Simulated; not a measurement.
All-electron atom: neutral moscovium in [Rn] 5f14 6d10 7s2 7p3 (a chosen configuration; the ground configuration is not known). Calculated with a radial shooting solver on a logarithmic mesh with Libxc functionals: scalar-relativistic Kohn-Sham, LDA (Slater exchange, Perdew-Wang correlation), spin-polarised, spherical densities, finite nucleus; open shells are filled with parallel spins first (spin-orbit coupling, left out, can overturn this in heavy ions); Fermi nuclear charge, rms radius 6.1 fm (estimated from 0.836 A^(1/3) + 0.57 fm).

Radial electron density D(r) = 4 pi r^2 rho(r):

```
   r/bohr * D(r) (the largest magnitude, 243, reaches the edge; | marks zero)
0.0004367 |       *
0.0006014 |          *
0.0008349 |              *
  0.00115 |                    *
 0.001583 |                         *
  0.00218 |                                *
 0.003027 |                                     *
 0.004168 |                                         *
  0.00574 |                                        *
 0.007969 |                                     *
  0.01097 |                                  *
  0.01511 |                                    *
  0.02081 |                                              *
  0.02889 |                                                      *
  0.03979 |                                                *
  0.05479 |                                           *
  0.07606 |                                                    *
   0.1047 |                                                  *
   0.1442 |                                     *
   0.1986 |                                          *
   0.2758 |                             *
   0.3798 |                 *
    0.523 |                 *
    0.726 |         *
   0.9998 |     *
    1.377 |  *
    1.896 | *
    2.632 |*
    3.625 *
    4.992 *
    6.929 *
    9.543 *
```

D(r) has 5 maxima, at r = 0.00478, 0.0296, 0.0871, 0.203, 0.468 bohr, and minima at 0.0116, 0.0531, 0.148, 0.386 bohr, inside which lie 1.77, 10.48, 30.18, 62.90 electrons.

The calculation behind this took 0.59 s of wall time on one thread (processor not recorded).
